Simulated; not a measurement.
Values are calculated unless marked as measured or tabulated.
Q: Level of theory: Dirac Kohn-Sham, PBE, spin-unpolarised, spherical densities, finite nucleus; open shells fill j = l - 1/2 first; Fermi nuclear charge, rms radius of each element as measured or else 0.836 A^(1/3) + 0.57 fm (a radial shooting solver on a logarithmic mesh with Libxc functionals). Each species is in its NIST ground configuration. Rank Rn, Ac, Bi, Ra, At, Pb, Th, Tl, Fr, U, Pa, Po by mean radius of the outermost orbital (bohr), largest first.

A: Fr 5.52, Ra 4.75, Ac 4.36, Pa 4.16, Th 4.09, U 4.09, Tl 3.47, Bi 3.26, Pb 3.09, Po 2.98, At 2.77, Rn 2.60.

Time and hardware: 24 timed runs behind this needed 0.15 to 0.19 s of wall time each (median 0.16 s), on one thread (processor not recorded).
